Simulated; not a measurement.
**Nudged elastic band run: C2H7NOSn**

The input (input.yaml):

```yaml
crystal:
  periodic: [false, false, false]
  atoms:
    - { symbol: C, position_ang: [-1.060723, 1.64577, 1.383984] }
    - { symbol: "N", position_ang: [-1.325402, 0.495512, 0.931227] }
    - { symbol: Sn, position_ang: [0.266951, -0.708955, 0.360013] }
    - { symbol: C, position_ang: [-0.029938, -1.254773, -1.687506] }
    - { symbol: O, position_ang: [1.914973, 0.393569, 0.607404] }
    - { symbol: H, position_ang: [-1.88692, 2.317828, 1.694144] }
    - { symbol: H, position_ang: [-0.041082, 2.070035, 1.509951] }
    - { symbol: H, position_ang: [0.454792, -1.99203, 1.47138] }
    - { symbol: H, position_ang: [-1.010364, -1.741661, -1.787721] }
    - { symbol: H, position_ang: [-0.015088, -0.355462, -2.318987] }
    - { symbol: H, position_ang: [0.755517, -1.946999, -2.02024] }
    - { symbol: H, position_ang: [2.054385, 1.021865, -0.109548] }
basis:
  gaussian: { orbitals: def2-SVP }
hamiltonian:
  xc: pbe0
  dispersion: d4
neb:
  order_check: false
  images: 7
  f_tol: 0.05
  max_iterations: 54
  spring: 0.1
  final_atoms:
    - { symbol: C, position_ang: [-1.56770674, 1.83928052, 0.56985627] }
    - { symbol: "N", position_ang: [-0.77085904, 1.05217833, 1.24289305] }
    - { symbol: Sn, position_ang: [0.39480956, -0.60818842, 0.58687825] }
    - { symbol: C, position_ang: [-0.13520684, -0.91007134, -1.46067022] }
    - { symbol: O, position_ang: [2.30329253, -0.09551848, 0.80107199] }
    - { symbol: H, position_ang: [-0.68537545, 1.27203568, 2.23770559] }
    - { symbol: H, position_ang: [-1.56931662, 1.49277125, -0.49767024] }
    - { symbol: H, position_ang: [0.238272, -1.91576506, 1.6792212] }
    - { symbol: H, position_ang: [-0.86047622, -1.73132469, -1.54468556] }
    - { symbol: H, position_ang: [-0.58095025, 0.00854992, -1.86875183] }
    - { symbol: H, position_ang: [0.77175936, -1.16260535, -2.0273101] }
    - { symbol: H, position_ang: [2.5388587, 0.70335664, 0.31556261] }
  initial_path:
    images:
      - { positions_ang: [[-1.060723, 1.64577, 1.383984], [-1.325402, 0.495512, 0.931227], [0.266951, -0.708955, 0.360013], [-0.029938, -1.254773, -1.687506], [1.914973, 0.393569, 0.607404], [-1.88692, 2.317828, 1.694144], [-0.041082, 2.070035, 1.509951], [0.454792, -1.99203, 1.47138], [-1.010364, -1.741661, -1.787721], [-0.015088, -0.355462, -2.318987], [0.755517, -1.946999, -2.02024], [2.054385, 1.021865, -0.109548]] }
      - { positions_ang: [[-1.06116101, 1.67668889, 1.2624658], [-1.2391216, 0.52948597, 1.03862615], [0.28481679, -0.70236231, 0.40618242], [-0.02916852, -1.19089761, -1.64267751], [1.98577242, 0.3105784, 0.62729169], [-1.88151151, 2.10122756, 1.74467932], [-0.15119896, 2.08869447, 1.14326306], [0.4240346, -2.04154821, 1.45788507], [-1.03799088, -1.65785123, -1.7279017], [-0.02387899, -0.2758816, -2.24559653], [0.72108611, -1.888763, -1.99640594], [2.08542256, 0.99532767, -0.03371084]] }
      - { positions_ang: [[-1.06159903, 1.70760777, 1.14094761], [-1.1528412, 0.56345994, 1.14602531], [0.30268258, -0.69576962, 0.45235184], [-0.02839905, -1.12702222, -1.59784901], [2.05657185, 0.2275878, 0.64717938], [-1.87610302, 1.88462712, 1.79521465], [-0.26131593, 2.10735394, 0.77657512], [0.3932772, -2.09106642, 1.44439015], [-1.06561776, -1.57404145, -1.6680824], [-0.03266998, -0.1963012, -2.17220606], [0.68665522, -1.83052701, -1.97257188], [2.11646011, 0.96879034, 0.04212632]] }
      - { positions_ang: [[-1.06203704, 1.73852666, 1.01942941], [-1.0665608, 0.59743391, 1.25342446], [0.32054837, -0.68917694, 0.49852125], [-0.02762957, -1.06314683, -1.55302052], [2.12737127, 0.1445972, 0.66706707], [-1.87069453, 1.66802668, 1.84574997], [-0.37143289, 2.12601341, 0.40988718], [0.3625198, -2.14058463, 1.43089522], [-1.09324464, -1.49023168, -1.60826311], [-0.04146097, -0.11672081, -2.09881559], [0.65222433, -1.77229101, -1.94873783], [2.14749767, 0.94225301, 0.11796347]] }
      - { positions_ang: [[-1.06247505, 1.76944555, 0.89791122], [-0.9802804, 0.63140788, 1.36082362], [0.33841416, -0.68258425, 0.54469067], [-0.0268601, -0.99927144, -1.50819203], [2.19817069, 0.0616066, 0.68695477], [-1.86528603, 1.45142625, 1.89628529], [-0.48154985, 2.14467289, 0.04319924], [0.3317624, -2.19010283, 1.41740029], [-1.12087152, -1.40642191, -1.54844381], [-0.05025196, -0.03714041, -2.02542512], [0.61779344, -1.71405501, -1.92490377], [2.17853522, 0.91571568, 0.19380063]] }
      - { positions_ang: [[-1.18878298, 1.78690429, 0.81589748], [-0.92792506, 0.7366005, 1.33134098], [0.35251301, -0.66398529, 0.55523757], [-0.05394678, -0.97697141, -1.49631157], [2.22445115, 0.02232533, 0.71548407], [-1.57030839, 1.4065786, 1.98164036], [-0.75349154, 1.98169748, -0.09201813], [0.3083898, -2.12151839, 1.48285552], [-1.05577269, -1.4876476, -1.54750425], [-0.18292653, -0.02571783, -1.9862568], [0.65628492, -1.5761926, -1.95050535], [2.26861609, 0.86262592, 0.22424113]] }
      - { positions_ang: [[-1.3150909, 1.80436303, 0.73388374], [-0.87556972, 0.84179311, 1.30185833], [0.36661186, -0.64538633, 0.56578446], [-0.08103347, -0.95467139, -1.48443112], [2.25073161, -0.01695594, 0.74401338], [-1.27533074, 1.36173096, 2.06699544], [-1.02543324, 1.81872207, -0.2272355], [0.2850172, -2.05293395, 1.54831074], [-0.99067387, -1.5688733, -1.54656469], [-0.3156011, -0.01429524, -1.94708848], [0.6947764, -1.43833018, -1.97610694], [2.35869696, 0.80953616, 0.25468162]] }
      - { positions_ang: [[-1.44139882, 1.82182178, 0.65187001], [-0.82321438, 0.94698572, 1.27237569], [0.38071071, -0.62678738, 0.57633136], [-0.10812015, -0.93237136, -1.47255067], [2.27701207, -0.05623721, 0.77254269], [-0.9803531, 1.31688332, 2.15235051], [-1.29737493, 1.65574666, -0.36245287], [0.2616446, -1.98434951, 1.61376597], [-0.92557504, -1.65009899, -1.54562513], [-0.44827568, -0.00287266, -1.90792015], [0.73326788, -1.30046777, -2.00170852], [2.44877783, 0.7564464, 0.28512211]] }
      - { positions_ang: [[-1.56770674, 1.83928052, 0.56985627], [-0.77085904, 1.05217833, 1.24289305], [0.39480956, -0.60818842, 0.58687825], [-0.13520684, -0.91007134, -1.46067022], [2.30329253, -0.09551848, 0.80107199], [-0.68537545, 1.27203568, 2.23770559], [-1.56931662, 1.49277125, -0.49767024], [0.238272, -1.91576506, 1.6792212], [-0.86047622, -1.73132469, -1.54468556], [-0.58095025, 0.00854992, -1.86875183], [0.77175936, -1.16260535, -2.0273101], [2.5388587, 0.70335664, 0.31556261]] }
```

Launched with:

```bash
$ dft run input.yaml --threads 2 --pin off --max-ram 3072MiB --backend cpu --events-out ev --progress --plain --runs-dir out
```

Output, in part (warnings, iteration lines, the closing report on the highest movable image, with atoms numbered from 0):

```
NEB end point (image 0): max|allowed force component| = 1.887e-2 eV/Å (the criterion of neb.relax_end_points is 1.000e-2)
NEB end point (image 8): max|allowed force component| = 1.277e-2 eV/Å (the criterion of neb.relax_end_points is 1.000e-2)
NEB iter   1: max|band force component| = 1.494e1 eV/Å  barrier→ = 4.3479 eV  barrier← = 2.8826 eV  Δτ_max = 0.1991 Å  (249 SCF iters)
NEB iter   2: max|band force component| = 2.976e0 eV/Å  barrier→ = 3.3915 eV  barrier← = 1.9261 eV  Δτ_max = 0.2000 Å  (225 SCF iters)
NEB iter   3: max|band force component| = 3.345e0 eV/Å  barrier→ = 3.2290 eV  barrier← = 1.7637 eV  Δτ_max = 0.2000 Å  (225 SCF iters)
NEB iter   4: max|band force component| = 3.849e0 eV/Å  barrier→ = 2.9348 eV  barrier← = 1.4695 eV  Δτ_max = 0.1032 Å  (223 SCF iters)
NEB iter   5: max|band force component| = 2.110e0 eV/Å  barrier→ = 2.7419 eV  barrier← = 1.2766 eV  Δτ_max = 0.1007 Å  (228 SCF iters)
NEB iter   6: max|band force component| = 1.260e0 eV/Å  barrier→ = 2.4757 eV  barrier← = 1.0104 eV  Δτ_max = 0.0836 Å  (227 SCF iters)
NEB iter   7: max|band force component| = 3.998e0 eV/Å  barrier→ = 2.4061 eV  barrier← = 0.9408 eV  CI = image 4  Δτ_max = 0.1000 Å  (222 SCF iters)
NEB iter   8: max|band force component| = 4.120e0 eV/Å  barrier→ = 2.6526 eV  barrier← = 1.1872 eV  CI = image 4  Δτ_max = 0.1998 Å  (214 SCF iters)
NEB iter   9: max|band force component| = 3.326e0 eV/Å  barrier→ = 3.0272 eV  barrier← = 1.5619 eV  CI = image 4  Δτ_max = 0.1996 Å  (223 SCF iters)
NEB iter  10: max|band force component| = 3.085e0 eV/Å  barrier→ = 3.1970 eV  barrier← = 1.7317 eV  CI = image 4  Δτ_max = 0.2000 Å  (220 SCF iters)
NEB iter  11: max|band force component| = 2.986e0 eV/Å  barrier→ = 3.2932 eV  barrier← = 1.8279 eV  CI = image 4  Δτ_max = 0.1022 Å  (223 SCF iters)
NEB iter  12: max|band force component| = 3.442e0 eV/Å  barrier→ = 3.3100 eV  barrier← = 1.8447 eV  CI = image 4  Δτ_max = 0.0502 Å  (226 SCF iters)
NEB iter  13: max|band force component| = 1.260e0 eV/Å  barrier→ = 3.3205 eV  barrier← = 1.8552 eV  CI = image 4  Δτ_max = 0.1000 Å  (219 SCF iters)
NEB iter  14: max|band force component| = 6.894e-1 eV/Å  barrier→ = 3.3556 eV  barrier← = 1.8903 eV  CI = image 4  Δτ_max = 0.1912 Å  (218 SCF iters)
NEB iter  15: max|band force component| = 2.629e0 eV/Å  barrier→ = 3.3753 eV  barrier← = 1.9100 eV  CI = image 4  Δτ_max = 0.1059 Å  (219 SCF iters)
NEB iter  16: max|band force component| = 3.854e-1 eV/Å  barrier→ = 3.3706 eV  barrier← = 1.9053 eV  CI = image 4  Δτ_max = 0.1465 Å  (217 SCF iters)
NEB iter  17: max|band force component| = 2.022e-1 eV/Å  barrier→ = 3.3654 eV  barrier← = 1.9001 eV  CI = image 4  Δτ_max = 0.1986 Å  (224 SCF iters)
NEB iter  18: max|band force component| = 2.869e-1 eV/Å  barrier→ = 3.3510 eV  barrier← = 1.8857 eV  CI = image 4  Δτ_max = 0.0997 Å  (222 SCF iters)
NEB iter  19: max|band force component| = 3.054e-1 eV/Å  barrier→ = 3.3449 eV  barrier← = 1.8796 eV  CI = image 4  Δτ_max = 0.0502 Å  (228 SCF iters)
NEB iter  20: max|band force component| = 1.653e0 eV/Å  barrier→ = 3.3420 eV  barrier← = 1.8767 eV  CI = image 4  Δτ_max = 0.0250 Å  (213 SCF iters)
NEB iter  21: max|band force component| = 5.283e-1 eV/Å  barrier→ = 3.3404 eV  barrier← = 1.8751 eV  CI = image 4  Δτ_max = 0.0502 Å  (231 SCF iters)
NEB iter  22: max|band force component| = 1.053e0 eV/Å  barrier→ = 3.3375 eV  barrier← = 1.8722 eV  CI = image 4  Δτ_max = 0.0250 Å  (227 SCF iters)
NEB iter  23: max|band force component| = 2.975e-1 eV/Å  barrier→ = 3.3363 eV  barrier← = 1.8710 eV  CI = image 4  Δτ_max = 0.0499 Å  (231 SCF iters)
NEB iter  24: max|band force component| = 9.391e-2 eV/Å  barrier→ = 3.3345 eV  barrier← = 1.8692 eV  CI = image 4  Δτ_max = 0.0734 Å  (225 SCF iters)
NEB iter  25: max|band force component| = 1.903e-1 eV/Å  barrier→ = 3.3338 eV  barrier← = 1.8684 eV  CI = image 4  Δτ_max = 0.0321 Å  (220 SCF iters)
NEB iter  26: max|band force component| = 1.307e-1 eV/Å  barrier→ = 3.3332 eV  barrier← = 1.8679 eV  CI = image 4  Δτ_max = 0.0367 Å  (221 SCF iters)
NEB iter  27: max|band force component| = 7.088e-2 eV/Å  barrier→ = 3.3328 eV  barrier← = 1.8675 eV  CI = image 4  Δτ_max = 0.0362 Å  (226 SCF iters)
NEB iter  28: max|band force component| = 2.812e-1 eV/Å  barrier→ = 3.3326 eV  barrier← = 1.8672 eV  CI = image 4  Δτ_max = 0.0182 Å  (230 SCF iters)
NEB iter  29: max|band force component| = 8.645e-2 eV/Å  barrier→ = 3.3324 eV  barrier← = 1.8671 eV  CI = image 4  Δτ_max = 0.0363 Å  (201 SCF iters)
NEB iter  30: max|band force component| = 5.483e-2 eV/Å  barrier→ = 3.3322 eV  barrier← = 1.8669 eV  CI = image 4  Δτ_max = 0.0362 Å  (221 SCF iters)
NEB iter  31: max|band force component| = 3.462e-2 eV/Å  barrier→ = 3.3320 eV  barrier← = 1.8667 eV  CI = image 4  Δτ_max = 0.0000 Å  (423 SCF iters)
Total energy: -11541.82207035 eV, -424.1541377574 hartree
Atom 0 at    -0.965331     1.974738     1.399433 Å, force    -0.002920     0.003454    -0.003614 eV/Å
Atom 1 at    -1.201310     0.750782     0.989615 Å, force     0.000632    -0.000694    -0.003640 eV/Å
Atom 2 at     0.282782    -0.666642     0.400722 Å, force    -0.001676    -0.005860     0.002341 eV/Å
Atom 3 at    -0.061655    -1.297518    -1.620930 Å, force     0.003417     0.005204     0.001686 eV/Å
Atom 4 at     1.933771     0.435199     0.582775 Å, force    -0.000773     0.000308    -0.001249 eV/Å
Atom 5 at    -2.129588     1.429184     1.277160 Å, force     0.001631     0.001337     0.004342 eV/Å
Atom 6 at     0.086629     2.354350     1.477992 Å, force     0.001496    -0.002094     0.001858 eV/Å
Atom 7 at     0.483418    -1.918262     1.551990 Å, force    -0.001092    -0.000136     0.000975 eV/Å
Atom 8 at    -1.113692    -1.596118    -1.731788 Å, force     0.000852    -0.002238     0.000216 eV/Å
Atom 9 at     0.147298    -0.465392    -2.307493 Å, force    -0.003456    -0.001169    -0.002633 eV/Å
Atom 10 at     0.586715    -2.148788    -1.870431 Å, force     0.001239     0.001298    -0.000277 eV/Å
Atom 11 at     2.028064     1.093165    -0.114944 Å, force     0.000648     0.000589    -0.000005 eV/Å
Dipole moment:    -0.046061    -0.371176    -0.536161 e Å
```

The forces met the threshold. Beside the main top the profile has a ripple of under 15 meV (maxima at images 4, 6), which may be a very shallow well or noise. Neighbouring images differ by up to 1.8 eV, so the band resolves the path poorly. The order of the stationary point at the top wasn't checked. The orbitals stay closed-shell, which can raise the energy where a bond breaks towards radicals; this wasn't checked here.

Final band (atoms are numbered from 1 in the order of the input):

```json
{"image": "0", "path coordinate (Å)": "0.00", "energy (kcal/mol)": "0.0", "C1–H6 (Å)": "1.11", "N2–H6 (Å)": "2.05"}
{"image": "1", "path coordinate (Å)": "0.40", "energy (kcal/mol)": "0.0", "C1–H6 (Å)": "1.11", "N2–H6 (Å)": "2.05"}
{"image": "2", "path coordinate (Å)": "0.81", "energy (kcal/mol)": "4.5", "C1–H6 (Å)": "1.10", "N2–H6 (Å)": "1.92"}
{"image": "3", "path coordinate (Å)": "1.24", "energy (kcal/mol)": "38.0", "C1–H6 (Å)": "1.11", "N2–H6 (Å)": "1.59"}
{"image": "4", "path coordinate (Å)": "1.67", "energy (kcal/mol)": "76.8", "C1–H6 (Å)": "1.29", "N2–H6 (Å)": "1.19"}
{"image": "5", "path coordinate (Å)": "3.01", "energy (kcal/mol)": "34.6", "C1–H6 (Å)": "1.97", "N2–H6 (Å)": "1.02"}
{"image": "6", "path coordinate (Å)": "4.41", "energy (kcal/mol)": "34.8", "C1–H6 (Å)": "1.97", "N2–H6 (Å)": "1.02"}
{"image": "7", "path coordinate (Å)": "5.78", "energy (kcal/mol)": "34.3", "C1–H6 (Å)": "1.97", "N2–H6 (Å)": "1.02"}
{"image": "8", "path coordinate (Å)": "7.12", "energy (kcal/mol)": "33.8", "C1–H6 (Å)": "1.97", "N2–H6 (Å)": "1.02"}
```

Run time: 10 min on 2 threads of AMD EPYC 7R13 Processor (Zen 3), with other jobs on the host, peak memory 0.32 GiB.
